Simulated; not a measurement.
Computed with an electronic-structure code on PBE0-D4/def2-TZVP structures; ΔE is electronic, products minus reactants. CCSD(T)/CBS adds triple-zeta CCSD(T) − MP2 to the extrapolated MP2 energy (def2 sets, frozen cores). Functionals use def2-TZVPP. B3LYP here is the variant with VWN-RPA as its local correlation; programs differ in this. Each species was taken in one conformer, which may not be the lowest.

Reaction (ligand exchange at a B–C bond): `BCC(B)O` + `OB[SiH3]` → `BOB[SiH3]` + `BCCO`

```json
{"level": "PBE-D4", "ΔE (kcal/mol)": "-23.8", "difference from CCSD(T)/CBS": "3.1"}
{"level": "r2SCAN-D4", "ΔE (kcal/mol)": "-25.6", "difference from CCSD(T)/CBS": "1.3"}
{"level": "PBE0-D4", "ΔE (kcal/mol)": "-25.4", "difference from CCSD(T)/CBS": "1.5"}
{"level": "B3LYP-D4", "ΔE (kcal/mol)": "-27.4", "difference from CCSD(T)/CBS": "-0.5"}
{"level": "ωB97X-V", "ΔE (kcal/mol)": "-26.7", "difference from CCSD(T)/CBS": "0.2"}
{"level": "ωB97M-V", "ΔE (kcal/mol)": "-26.4", "difference from CCSD(T)/CBS": "0.5"}
{"level": "B2PLYP", "ΔE (kcal/mol)": "-28.1", "difference from CCSD(T)/CBS": "-1.2"}
{"level": "PBE", "ΔE (kcal/mol)": "-24.4", "difference from CCSD(T)/CBS": "2.5"}
{"level": "r2SCAN", "ΔE (kcal/mol)": "-25.7", "difference from CCSD(T)/CBS": "1.2"}
{"level": "PBE0", "ΔE (kcal/mol)": "-25.9", "difference from CCSD(T)/CBS": "1.0"}
{"level": "B3LYP", "ΔE (kcal/mol)": "-28.4", "difference from CCSD(T)/CBS": "-1.5"}
{"level": "HF/def2-TZVPP", "ΔE (kcal/mol)": "-33.2", "difference from CCSD(T)/CBS": "-6.3"}
{"level": "MP2/def2-TZVPP", "ΔE (kcal/mol)": "-27.1", "difference from CCSD(T)/CBS": "-0.2"}
{"level": "SCS-MP2/def2-TZVPP", "ΔE (kcal/mol)": "-28.3", "difference from CCSD(T)/CBS": "-1.4"}
{"level": "CCSD/def2-TZVPP", "ΔE (kcal/mol)": "-27.7", "difference from CCSD(T)/CBS": "-0.8"}
{"level": "CCSD(T)/def2-TZVPP", "ΔE (kcal/mol)": "-26.9", "difference from CCSD(T)/CBS": "0.0"}
{"level": "HF/def2-QZVPP", "ΔE (kcal/mol)": "-33.5", "difference from CCSD(T)/CBS": "-6.6"}
{"level": "MP2/def2-QZVPP", "ΔE (kcal/mol)": "-27.2", "difference from CCSD(T)/CBS": "-0.3"}
{"level": "SCS-MP2/def2-QZVPP", "ΔE (kcal/mol)": "-28.3", "difference from CCSD(T)/CBS": "-1.4"}
{"level": "HF/CBS(def2)", "ΔE (kcal/mol)": "-33.5", "difference from CCSD(T)/CBS": "-6.6"}
{"level": "MP2/CBS(def2)", "ΔE (kcal/mol)": "-27.1", "difference from CCSD(T)/CBS": "-0.2"}
{"level": "CCSD/CBS(def2)", "ΔE (kcal/mol)": "-27.7", "difference from CCSD(T)/CBS": "-0.8"}
{"level": "CCSD(T)/CBS", "ΔE (kcal/mol)": "-26.9", "difference from CCSD(T)/CBS": "0"}
```

Largest T1 diagnostic among the species: 0.014.

From PBE to PBE0 (25 % exact exchange), in def2-TZVPP and without D4, ΔE moves by −1.5 kcal/mol. In def2-TZVPP, CCSD(T) changes the Hartree–Fock value by +6.3 kcal/mol (the triples alone add +0.8 kcal/mol) and MP2 changes it by +6.1 kcal/mol.

CCSD(T)/CBS has its own doubt, a few kJ/mol and more with outer-core shells, so smaller differences from it don't rank the levels.

Wall times of runs on species here (8 to 13 atoms): PBE-D4/def2-TZVPP single point (4 runs), 1.6 to 2.9 s each; B3LYP-D4/def2-TZVPP single point (4 runs), 2.6 to 5 s each; wB97X-V/def2-TZVPP single point (4 runs), 4.2 to 9.5 s each; wB97M-V/def2-TZVPP single point (4 runs), 6 to 13 s each; PBE0-D4/def2-TZVP relaxation (4 runs), 19 to 81 s each; CCSD(T)/def2-TZVPP single point (4 runs), 23 s to 2 min each. They ran on 2 to 4 threads of various Arm Neoverse and Intel Xeon processors. The hosts were shared with other jobs. The program was a development build.
